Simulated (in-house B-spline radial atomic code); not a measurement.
Ionising the bohrium ion Bh⁴⁺ with different functionals

Computed with a B-spline radial code for spherical atoms: scalar-relativistic (spin-free X2C) Hamiltonian, Fermi nucleus of rms radius 5.97332 fm, spin-polarised at highest spin, spherical fractional occupations for the functionals, and exact exchange of hybrids averaged over the configuration. The ionisation energy is the difference of two self-consistent energies, [Rn] 5f14 6d3 → [Rn] 5f14 6d2, without Breit or QED terms; ε is the level of the shell that loses the electron (its least bound occupied spin orbital). There is no spin-orbit coupling in this Hamiltonian.

| method | rung | ΔSCF (eV) | -ε(6d) (eV) |
| --- | --- | --- | --- |
| PBE0 | global hybrid | 48.94 | 44.64 |
| B3LYP | global hybrid | 48.94 | 44.27 |
| TPSSh | global hybrid | ? | ? |
| BHandHLYP | global hybrid | ? | ? |
| r2SCAN0 | global hybrid | 49.02 | 44.78 |
| B97-1 | global hybrid | 48.69 | 44.13 |
| HSE06 | range-separated hybrid | 48.90 | 44.18 |
| wB97X | range-separated hybrid | 48.40 | 46.73 |
| CAM-B3LYP | range-separated hybrid | 48.89 | 46.01 |
| LC-wPBE | range-separated hybrid | 48.83 | 47.48 |

Task: What does BHandHLYP give?

Result: ΔSCF 48.72 eV, and -ε(6d) = 45.95 eV.

Task: What does TPSSh give?

Result: ΔSCF 48.84 eV, and -ε(6d) = 43.61 eV.

Task: Among the functionals, which spreads more, the ΔSCF values or the orbital energies?

Result: The orbital energies: ΔSCF values span about 0.62 eV and the orbital energies 3.87 eV; here energy differences depend much less on the functional than eigenvalues do.

Task: How do they compare with the NIST value?

Result: NIST lists 49.0 eV ± 0.5 (semi-empirical, ground level to ground level). Errors run from -0.60 to +0.02 eV; all lie within about twice that uncertainty, so the table can't rank the methods.

Time and hardware: 10 timed runs behind this took 0.44 to 3 s of wall time each (median 0.59 s), on one thread (processor not recorded).
